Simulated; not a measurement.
The numbers below are computed, except where a source is named.
Species: Ho2+. Configuration: [Xe] 4f10.5 6p0.5 (fractional occupations, a model configuration).

Level of theory: Dirac Kohn-Sham, PW91, spin-unpolarised, spherical densities, finite nucleus; open shells are shared between the two j in proportion to 2j + 1; Fermi nuclear charge, rms radius 5.2022 fm (a radial shooting solver on a logarithmic mesh with Libxc functionals).

Energy parts (Ry):
| part | energy |
|---|---|
| total | -25255.6901 |
| kinetic | 27783.3456 |
| electron-nucleus | -62283.4624 |
| Hartree | 9789.7000 |
| exchange-correlation | -545.2733 |

Orbitals (lengths in bohr, moments of r in powers of bohr):
| orbital | occ. | eigenvalue (Ry) | <r^4> | <r> | small-component weight |
|---|---|---|---|---|---|
| 1s1/2 | 2 | -4075.352 | 9.257e-07 | 0.02074 | 6.27e-02 |
| 2s1/2 | 2 | -682.5147 | 0.0001441 | 0.08754 | 1.40e-02 |
| 2p1/2 | 2 | -649.7757 | 0.00008840 | 0.07290 | 1.40e-02 |
| 2p3/2 | 4 | -586.7756 | 0.0001195 | 0.08006 | 1.29e-02 |
| 3s1/2 | 2 | -153.5586 | 0.005498 | 0.2294 | 4.48e-03 |
| 3p1/2 | 2 | -139.2128 | 0.004948 | 0.2191 | 4.43e-03 |
| 3p3/2 | 4 | -126.0553 | 0.006194 | 0.2326 | 4.11e-03 |
| 3d3/2 | 4 | -101.4192 | 0.004385 | 0.2054 | 3.99e-03 |
| 3d5/2 | 6 | -98.54446 | 0.004700 | 0.2096 | 3.90e-03 |
| 4s1/2 | 2 | -31.48275 | 0.1345 | 0.5186 | 1.44e-03 |
| 4p1/2 | 2 | -25.78263 | 0.1514 | 0.5282 | 1.36e-03 |
| 4p3/2 | 4 | -22.82678 | 0.1899 | 0.5592 | 1.24e-03 |
| 4d3/2 | 4 | -13.43338 | 0.2660 | 0.5894 | 1.06e-03 |
| 4d5/2 | 6 | -12.89643 | 0.2865 | 0.6004 | 1.03e-03 |
| 4f5/2 | 4.5 | -1.67570 | 2.165 | 0.8048 | 6.23e-04 |
| 4f7/2 | 6 | -1.60114 | 2.390 | 0.8198 | 6.08e-04 |
| 5s1/2 | 2 | -5.03416 | 4.822 | 1.265 | 2.97e-04 |
| 5p1/2 | 2 | -3.47483 | 8.042 | 1.417 | 2.35e-04 |
| 5p3/2 | 4 | -3.08822 | 10.58 | 1.517 | 2.06e-04 |
| 6p1/2 | 0.166667 | -0.88148 | 437.4 | 3.926 | 3.48e-05 |
| 6p3/2 | 0.333333 | -0.83410 | 532.8 | 4.136 | 3.20e-05 |

The highest occupied level is 6p3/2 at -11.349 eV. The electron density at the nucleus is 8.054e+05 e/bohr^3. The density falls to 0.001 e/bohr^3 at r = 3.89 bohr. Summed over all electrons, <r^2> = 44.95 bohr^2, which gives a Langevin (diamagnetic) susceptibility term of -35.6 x 10^-6 cm^3/mol.

Run time: the calculation behind this needed 0.17 s of wall time on one thread (processor not recorded).
